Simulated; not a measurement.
Al2(mu-F)2(H)4 (Al2F2H4), SMILES [AlH2][F].[AlH2][F] (of the two monomers; the molecule is their bridged dimer), neutral, multiplicity 1.

Geometry: ωB97X-D3(BJ)/def2-SVP. The isomer is the one that the SMILES or the coordinates give; other isomers of the formula were not compared.

Two levels are set side by side: PBE/def2-SVPD and PBE0/def2-SVPD. Energy differences of separate SCF runs at the same geometry; the states with an electron removed or added have multiplicity 2 and 2. Differences are taken from unrounded values.

| quantity | PBE0 |
|---|---|
| vertical ionisation energy (eV) | 10.61 |
| vertical singlet–triplet gap (eV) | 6.29 |

Question: What does PBE give, and how far is it from PBE0? (Estimate from the structure and the level; the computed values follow.)

Answer: 
| quantity | PBE | PBE minus PBE0 |
|---|---|---|
| vertical ionisation energy (eV) | 10.04 | -0.57 |
| vertical singlet–triplet gap (eV) | 5.63 | -0.67 |
